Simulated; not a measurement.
Harmonic frequencies (cm⁻¹) at PBE0-D4/def2-TZVP from the program: 32, 82, 141, 200, 276, 319, 405, 553, 639, 712, 766, 828, 862, 902, 934, 951, 966, 1008, 1207, 2224, 2228, 2246, 2301, 3598.

Each molecule was computed in one conformer, which needn't be the lowest.

Problem. Which molecule is it?
A. `N[Si](F)([SiH3])Cl`
B. `F[SiH](Cl)N[SiH3]`
C. `F[SiH2]N[SiH2]Cl`
D. `B[Si](O)(O)F`

Solution. B.

Wall times of runs on species here: PBE0-D4/def2-TZVP vibrational analysis (4 runs), 1.9 to 2.6 min each. They ran on 2 to 4 threads of Arm Neoverse V1 or Arm Neoverse V2 (where recorded). Some shared hosts; development build.
